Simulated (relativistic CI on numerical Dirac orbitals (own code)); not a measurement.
# Calculated levels, Mt XCVI

These numbers are calculated, not measured: Dirac-Coulomb-Breit CI, orbitals from a KLI potential per configuration, model QED (radiative potential, 1s self-energy scaled to tabulated hydrogen-like ionisation energies), unscaled Slater integrals (own radial code, finite nucleus).

Configuration list (outside the closed core [Ne]): 3s2 3p2, 3s2 3p 3d, 3s 3p3, 3s2 3d2, 3p4, 3s 3p2 3d, 3p2 3d2, 3s 3p 3d2, 3p3 3d, 3s2 3d 4s, 3s2 3p 4s, 3s2 3d 4p, 3s2 3p 4p, 3s 3p 3d 4s, 3p3 4s, 3s2 3p 4d, 3s 3p 3d 4p, 3s2 3p 4f, 3s 3p2 4s, 3p3 4p, 3p2 3d 4s, 3s 3p2 4p, 3p2 3d 4p, 3s2 4s2, 3s 3p2 4d, 3s2 3p 5s, 3s 3p2 4f, 3s2 4s 4p, 3s2 3p 5p, 3s2 3p 5d, 3s2 4p2, 3s2 3p 5f, 3s2 3p 5g, 3s 3p 4s2, 3s 3p 4s 4p, 3s2 3p 6s. Levels of other configurations are missing.

The lowest level is 3s2 3p2 3P_0, with 67 % of that term; Hund's rules for 3s2 3p2 give 3P with J = 0, in agreement.

```
No.  Configuration  Term  J   E (eV)    %  Lifetime (s)        jj configuration (%)
  1        3s2 3p2    3P  0     0.00   67                             3p1/2^2 (100)
  2        3s2 3p2    3P  1  2555.42  100      1.13e-11           3p1/2 3p3/2 (100)
  3        3s2 3p2    1D  2  2568.11   66      9.27e-11           3p1/2 3p3/2 (100)
  4         3s 3p3   3P°  2  2877.96   47      1.26e-11               3s 3p3/2 (96)
  5         3s 3p3   1P°  1  2911.13   22      6.99e-14               3s 3p3/2 (67)
  6      3s2 3p 3d   3F°  2  2913.42   72      3.02e-11            3p1/2 3d3/2 (96)
  7      3s2 3p 3d   3D°  1  3007.19   34      4.10e-15            3p1/2 3d3/2 (67)
  8      3s 3p2 3d    3D  1  3245.50   49      6.69e-12      3s 3p1/2^2 3d3/2 (100)
  9      3s 3p2 3d    3D  2  3258.96   30      5.78e-12      3s 3p1/2^2 3d3/2 (100)
 10      3s2 3p 3d   3P°  2  3428.72   48      3.40e-13            3p1/2 3d5/2 (99)
 11      3s2 3p 3d   3F°  3  3433.51   46      4.03e-13           3p1/2 3d5/2 (100)
 12      3s 3p2 3d    3D  3  3753.29   39      3.96e-13      3s 3p1/2^2 3d5/2 (100)
 13      3s 3p2 3d    3D  2  3779.13   27      3.70e-13      3s 3p1/2^2 3d5/2 (100)
 14        3s2 3p2    3P  2  5140.59   66      2.71e-12                3p3/2^2 (99)
 15        3s2 3p2    1S  0  5174.19   66      3.34e-12                3p3/2^2 (99)
 16         3s 3p3   3D°  2  5412.37   50      4.68e-14       3s 3p1/2 3p3/2^2 (93)
 17         3s 3p3   3D°  3  5445.55   94      6.91e-14       3s 3p1/2 3p3/2^2 (94)
 18         3s 3p3   3P°  0  5456.15   75      5.21e-14       3s 3p1/2 3p3/2^2 (75)
 19         3s 3p3   1D°  2  5475.40   43      2.30e-14       3s 3p1/2 3p3/2^2 (57)
 20         3s 3p3   3P°  1  5481.70   21      3.82e-14       3s 3p1/2 3p3/2^2 (63)
 21         3s 3p3   3P°  1  5510.33   36      6.48e-15       3s 3p1/2 3p3/2^2 (99)
 22      3s2 3p 3d   3F°  3  5535.60   49      9.64e-15            3p3/2 3d3/2 (94)
 23      3s2 3p 3d   3P°  0  5558.06   75      5.83e-15            3p3/2 3d3/2 (75)
 24      3s2 3p 3d   3P°  1  5559.07   34      4.40e-15            3p3/2 3d3/2 (63)
 25         3s 3p3   1D°  2  5562.70   34      3.69e-15            3p3/2 3d3/2 (50)
 26      3s 3p2 3d    5F  2  5753.25   37      2.72e-13   3s 3p1/2 3p3/2 3d3/2 (90)
 27      3s 3p2 3d    5D  0  5760.82   77      1.42e-12   3s 3p1/2 3p3/2 3d3/2 (97)
 28      3s 3p2 3d    5D  1  5764.01   47      3.26e-13  3s 3p1/2 3p3/2 3d3/2 (100)
 29      3s 3p2 3d    5F  3  5773.75   39      2.78e-13  3s 3p1/2 3p3/2 3d3/2 (100)
 30      3s 3p2 3d    3G  4  5802.83   33      3.39e-12   3s 3p1/2 3p3/2 3d3/2 (99)
 31            3p4    3P  2  5808.49   31      3.59e-14   3s 3p1/2 3p3/2 3d3/2 (51)
 32      3s 3p2 3d    3F  2  5822.23   48      2.09e-14   3s 3p1/2 3p3/2 3d3/2 (81)
 33            3p4    1S  0  5835.26   34      3.22e-14                3p3/2^2 (51)
 34      3s 3p2 3d    1F  3  5841.21   27      8.32e-15  3s 3p1/2 3p3/2 3d3/2 (100)
 35      3s 3p2 3d    3D  1  5851.02   26      7.64e-15  3s 3p1/2 3p3/2 3d3/2 (100)
 36      3s 3p2 3d    3F  3  5853.79   26      8.21e-15  3s 3p1/2 3p3/2 3d3/2 (100)
 37      3s 3p2 3d    3D  1  5856.16   36      7.93e-15  3s 3p1/2 3p3/2 3d3/2 (100)
 38      3s 3p2 3d    3D  2  5866.38   25      5.46e-15   3s 3p1/2 3p3/2 3d3/2 (81)
 39        3s2 3d2    3F  2  5898.51   23      4.03e-15   3s 3p1/2 3p3/2 3d3/2 (45)
 40      3s 3p2 3d    3D  1  5907.80   35      3.95e-15  3s 3p1/2 3p3/2 3d3/2 (100)
 41            3p4    1S  0  5913.51   25      4.99e-15                3d3/2^2 (39)
 42        3s2 3d2    3F  2  5963.64   31      2.70e-15   3s 3p1/2 3p3/2 3d3/2 (50)
 43      3s2 3p 3d   3F°  4  5976.27   99      6.76e-12            3p3/2 3d5/2 (99)
 44      3s2 3p 3d   1D°  2  5994.70   45      4.47e-13            3p3/2 3d5/2 (99)
 45      3s 3p2 3d    3P  0  6006.40   33      2.45e-15                3d3/2^2 (52)
 46      3s2 3p 3d   3D°  3  6024.65   68      2.03e-13            3p3/2 3d5/2 (99)
 47      3s2 3p 3d   1P°  1  6044.56   61      2.69e-13            3p3/2 3d5/2 (99)
 48      3s 3p 3d2   5G°  2  6124.81   35      1.69e-13       3s 3p1/2 3d3/2^2 (76)
 49         3p3 3d   3P°  0  6162.49   41      1.34e-13            3p3/2 3d3/2 (62)
 50      3s 3p 3d2   3G°  3  6163.54   22      1.58e-12       3s 3p1/2 3d3/2^2 (76)
 51         3p3 3d   3D°  2  6168.85   19      2.24e-14            3p3/2 3d3/2 (57)
 52         3p3 3d   3D°  1  6178.12   29      4.19e-14            3p3/2 3d3/2 (79)
 53         3p3 3d   3F°  3  6197.64   20      7.90e-15            3p3/2 3d3/2 (75)
 54      3s 3p 3d2   3D°  1  6238.75   32      7.17e-15       3s 3p1/2 3d3/2^2 (98)
 55      3s 3p2 3d    5D  4  6241.47   45      1.54e-12   3s 3p1/2 3p3/2 3d5/2 (99)
 56      3s 3p 3d2   3P°  0  6243.09   34      5.35e-15       3s 3p1/2 3d3/2^2 (63)
 57      3s 3p 3d2   3D°  1  6253.65   22      4.96e-15       3s 3p1/2 3d3/2^2 (81)
 58      3s 3p 3d2   3D°  2  6260.86   24      3.94e-15       3s 3p1/2 3d3/2^2 (80)
 59      3s 3p2 3d    3P  2  6276.41   33      6.91e-14   3s 3p1/2 3p3/2 3d5/2 (96)
 60      3s 3p2 3d    3G  5  6278.43   65      1.57e-11  3s 3p1/2 3p3/2 3d5/2 (100)
 61      3s 3p2 3d    3F  3  6291.71   36      2.26e-13   3s 3p1/2 3p3/2 3d5/2 (99)
 62      3s 3p2 3d    3D  3  6308.33   60      7.33e-14   3s 3p1/2 3p3/2 3d5/2 (95)
 63      3s 3p2 3d    3P  1  6314.97   31      2.00e-13   3s 3p1/2 3p3/2 3d5/2 (99)
 64      3s 3p2 3d    3F  4  6316.54   42      1.04e-13   3s 3p1/2 3p3/2 3d5/2 (95)
 65      3s 3p2 3d    1D  2  6323.26   34      4.93e-14   3s 3p1/2 3p3/2 3d5/2 (97)
 66      3s 3p2 3d    3D  3  6330.34   35      1.74e-14   3s 3p1/2 3p3/2 3d5/2 (80)
 67      3s 3p2 3d    3F  4  6333.26   53      3.07e-14   3s 3p1/2 3p3/2 3d5/2 (82)
 68      3s 3p2 3d    3D  1  6337.97   26      3.65e-14   3s 3p1/2 3p3/2 3d5/2 (80)
 69      3s 3p2 3d    3P  2  6356.92   21      7.19e-14   3s 3p1/2 3p3/2 3d5/2 (68)
 70      3s 3p2 3d    3F  3  6360.57   29      1.11e-14   3s 3p1/2 3p3/2 3d5/2 (82)
```

Energies count from the lowest computed level; ° marks odd parity; lifetimes are radiative, by E1, M1, E2, M2 decay to levels of this space only. Filled j subshells are mostly left out of the jj labels.

The mean weight of the leading LS term, summed over parents, in these 70 levels is 43 %, and that of the leading jj configuration (from the same eigenvectors) 85 %, so jj coupling describes them better and the LS labels are nominal.

At this charge energies of transitions that change n are usually good to better than 1 %, and those within a shell (Δn = 0) to a few per cent.

LS names give the leading component of a level, which can be under half, so a name can repeat, a term be missing and a line seem to break the LS rules.

The run behind this needed 2.8 s of wall time on one thread (processor not recorded).
